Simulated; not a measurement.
Values are calculated unless marked as measured or tabulated.
Initial-state core-level shifts of neutral copernicium when its valence configuration changes from [Rn] 5f14 6d10 7s2. Code: a radial shooting solver on a logarithmic mesh with Libxc functionals. Model: Dirac Kohn-Sham, PBE, spin-unpolarised, spherical densities, finite nucleus; open shells are shared between the two j in proportion to 2j + 1; Fermi nuclear charge, rms radius 6.07 fm (estimated from 0.836 A^(1/3) + 0.57 fm). Shifts are changes of the shell-averaged eigenvalues in eV (positive: less bound); the change of the density at the nucleus, which sets a Mossbauer isomer shift, is in e/bohr^3, on a base of 3.499e+07.

valence,3d,4d,5d,6s,density at nucleus
5f14 6d10 7s1 7p1,-2.506,-2.518,-2.517,-2.520,-1522
5f13.5 6d10 7s2 7p0.5,-7.117,-6.904,-6.018,-4.361,+772
5f13 6d10 7s2 7p1,-14.271,-13.830,-12.015,-8.668,+1565
5f13.5 6d10 7s1 7p1.5,-9.430,-9.228,-8.339,-6.683,-862
5f13.5 6d9 7s2 7p1.5,-11.502,-11.263,-10.348,-8.625,+1277
5f14 6d8 7s2 7p2,-8.699,-8.650,-8.600,-8.476,+989
5f14 6d10 7s1.5 7p0.5,-1.328,-1.334,-1.334,-1.337,-736
5f14 6d9 7s2 7p1,-4.449,-4.429,-4.411,-4.363,+482

Cost: 9 timed runs behind this needed 0.28 to 0.3 s of wall time each (median 0.29 s), on one thread (processor not recorded).
